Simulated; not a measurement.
Reactions of CH$_{7}$FGeO$_{2}$Si, SMILES `CO[SiH](F)[O][GeH3]`.

Gas-phase electronic energies from the program, PBE0-D4/def2-TZVP geometries. CCSD(T)/CBS adds triple-zeta CCSD(T) − MP2 to the extrapolated MP2 energy (def2 sets, frozen cores). This one scheme is used for every species. DFT in def2-TZVPP. For Ge outer-core shells are correlated without core-valence functions, which leaves a few kJ/mol of doubt a bond. Scalar relativity is left out up to krypton. One conformer a species, not always the lowest.

| reaction | MP2/CBS(def2) (eV) | HF/CBS(def2) (eV) | r2SCAN-D4 (eV) | PBE0-D4 (eV) | CCSD(T)/CBS(def2) (eV) |
| --- | --- | --- | --- | --- | --- |
| `CO[SiH](F)[O][GeH3]` + `CC(O)=S` → `CO[SiH](C)F` + `OC(=S)[O][GeH3]` | 1.28 | 1.35 | 1.12 | 1.09 | 1.27 |
| `CO[SiH](F)[O][GeH3]` + ethane → `[CH3][GeH3]` + `CO[SiH](F)OC` | 1.14 | 1.21 | 1.08 | 1.04 | 1.10 |
| `CO[SiH](F)[O][GeH3]` + NH₃ → `CO[SiH](N)F` + `[OH][GeH3]` | 0.71 | 0.79 | 0.70 | 0.66 | 0.73 |
| `CO[SiH](F)[O][GeH3]` + `B[SiH2]N` → `B[SiH](F)OC` + `N[SiH2][O][GeH3]` | 0.21 | 0.23 | 0.27 | 0.25 | 0.23 |
| `CO[SiH](F)[O][GeH3]` + `[CH3][Ge]([OH])([OH])[SiH3]` → `[OH][Ge]([OH])([SiH3])[GeH3]` + `CO[SiH](F)OC` | 1.27 | 1.29 | 1.11 | 1.03 | 1.19 |
| `CO[SiH](F)[O][GeH3]` + HCl → `F[SiH](Cl)[O][GeH3]` + CH₃OH | 0.07 | 0.17 | 0.09 | 0.04 | 0.11 |
| `CO[SiH](F)[O][GeH3]` + CH₄ → `CO[SiH](C)F` + `[OH][GeH3]` | 1.42 | 1.60 | 1.40 | 1.32 | 1.42 |

Largest T1 diagnostic: 0.017, for `CC(O)=S`.

Wall-clock times of runs on species here: PBE0-D4/def2-TZVP vibrational analysis (14 runs), 1.5 s to 2.8 min each. They ran on 2 to 4 threads of various AMD EPYC, Arm Neoverse and Intel Xeon processors (where recorded), plus one NVIDIA H100 GPU for one of the runs. Some shared hosts and GPUs; development build.
